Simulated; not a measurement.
Values are calculated unless marked as measured or tabulated.
Valence configurations of Es+ (all share [Rn]). Code: a radial shooting solver on a logarithmic mesh with Libxc functionals. Model: non-relativistic Kohn-Sham, BLYP, spin-polarised, spherical densities, point nucleus; open shells are filled with parallel spins first (spin-orbit coupling, left out, can overturn this in heavy ions); relativity is left out, which matters for an element this heavy. Energies are relative to 5f11 7s1; eigenvalues in eV for spin up.

valence           E (eV)  moment (Bohr magnetons)    e(5f)    e(6d)   e(7p)    e(7s)
5f12              -6.946                        2  -11.755        -       -        -
5f11.5 7s0.5      -4.117                        3  -15.567        -       -   -7.187
5f11 7s1           0.000                        4  -19.494        -       -   -8.082
5f11 6d1           0.473                        4  -17.245   -6.404       -        -
5f10.5 7s1 7p0.5   6.957                        5  -24.009        -  -6.230   -9.157
5f10 6d2          11.013                        6  -22.567   -7.792       -        -
5f10 7s2          13.035                        4  -27.717        -       -   -9.317
5f10 7s1 7p1      15.608                        6  -28.562        -  -6.966  -10.151
5f9 7s1 7p2       38.159                        8  -37.800        -  -8.303  -11.990
5f8 6d1 7s1 7p2   58.525                       10  -43.505  -17.233  -8.509  -12.394

NIST lists [Rn] 5f11 7s1 as the ground configuration; this level of theory puts 5f12 lower, by 6.946 eV. The energies are those of spherical high-spin densities, not of single terms. Relativity is left out, which favours d and f over s occupation in heavy atoms.

Cost: 10 timed runs behind this needed 0.3 to 0.38 s of wall time each (median 0.34 s), on one thread (processor not recorded).
